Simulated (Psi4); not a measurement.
Here is a job for Psi4.
```
memory 2 GB

molecule {
1 1
C    -0.58595132    0.05091825   -0.00330307
F     0.63592722   -0.05526108    0.00358479
H    -1.18862385   -0.87973611   -0.00226358
H    -1.01901322    1.07157633   -0.01018111
}

set {
  basis def2-tzvp
}

energy('bhhlyp')
print_variables()
```

**Question.** What does this run give for the nuclear repulsion energy, total energy?

**Answer.** 
```
Property                          Result
------------------------  --------------
nuclear repulsion energy      34.0532 Eh
total energy              -138.740441 Ha
```
